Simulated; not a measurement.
Total energies of cis-ZrF2(guanMe)2 (C₁₀H₂₄F₂N₆Zr) from the program at PBE0-D4/def2-TZVP, gas phase (1 Eh = 27.2114 eV = 2625.5 kJ/mol). The reference geometry is relaxed at PBE-D4/def2-SVP.

| state | geometry | energy (Eh) |
| --- | --- | --- |
| charge 0 singlet | reference | -970.36350 |
| charge 1 doublet | reference | -970.09264 |
| charge 1 doublet | relaxed at PBE-D4/def2-SVP | -970.10646 |
| charge -1 doublet | reference | -970.33081 |
| free Zr atom (triplet) | – | -46.88229 |
| free F atom (doublet) | – | -99.67617 |
| free N atom (quartet) | – | -54.54382 |
| free C atom (triplet) | – | -37.80537 |
| free H atom (doublet) | – | -0.50104 |

In the def2 sets Zr takes a core potential; there is no spin–orbit coupling. Single mean-field runs in def2-TZVP are fitted with def2-universal-jkfit.

Work out the vertical ionisation energy to the doublet.

E(charge 1 doublet) − E(charge 0 singlet) = -970.09264 − (-970.36350) = 0.27086 Eh = 7.37 eV. For comparison, −ε of the highest occupied level is 6.03 eV at this level, 1.34 eV less.

Work out the vertical electron affinity, to the doublet.

E(charge 0 singlet) − E(charge -1 doublet) = -970.36350 − (-970.33081) = -0.03269 Eh = -0.89 eV; negative, so the extra electron isn't bound. The basis lacks diffuse functions, which makes affinities too small.

Give the fundamental gap IE − EA, the Mulliken electronegativity (IE + EA)/2 and the hardness (IE − EA)/2.

From the values in Eh: IE − EA = 0.27086 − (-0.03269) = 0.30355 Eh = 8.26 eV; (IE + EA)/2 = 3.24 eV; (IE − EA)/2 = 4.13 eV. The HOMO–LUMO gap of the same run is 5.68 eV, 2.58 eV smaller than the fundamental gap.

How much does the charge 1 doublet relax, and what is the adiabatic ionisation energy?

Relaxation: -970.09264 − (-970.10646) = 0.01382 Eh = 0.38 eV. Adiabatic ionisation energy: 0.25704 Eh = 6.99 eV, without zero-point energy. 

What is the binding energy per atom against free atoms?

Atoms: 1 × (-46.88229) + 2 × (-99.67617) + 6 × (-54.54382) + 10 × (-37.80537) + 24 × (-0.50104) = -963.57621 Eh. Binding: -963.57621 − (-970.36350) = 6.78729 Eh = 184.69 eV, or 4.30 eV for each of 43 atoms (no zero-point energy, no counterpoise term).

At PBE0-D4/def2-TZVP the highest occupied level of the charge -1 doublet lies above zero (up to 2.24 eV). By energy differences it is unbound by 0.89 eV (vertical, against the charge 0 singlet, at PBE0-D4/def2-TZVP) and held by the finite basis.

Timing: 4 timed runs behind this (PBE0-D4/def2-TZVP single point; inputs of 43 atoms) took 10 to 30 s of wall time each, on one NVIDIA H100 GPU, with 2 threads of AMD EPYC 7R13. Launch command: `dft run in.yaml --threads 2 --pin off --events-out ev --progress --plain --max-ram 32768MiB --backend cuda --devices 0, --max-vram 18GiB`. The hosts and some GPUs were shared, so the times are rough. The program was a development build.
